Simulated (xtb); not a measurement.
xtb input:

```bash
xtb mol.xyz --gfn 2 --sp --chrg -1 --uhf 0
```
mol.xyz:
```
5

P     -0.09000591    -0.00215091     0.07867543
H     -0.13338891     0.02755526    -1.33512432
H      1.30565829     0.00045897     0.31042723
H      0.07975178     1.70229304    -0.04171292
H      0.09806748    -1.69804361    -0.11372140
```

Q: Which total energy does the run end on?

A: -4.68536 Eh (GFN2-xTB).

Whether it binds its extra electron was not tested at this geometry.
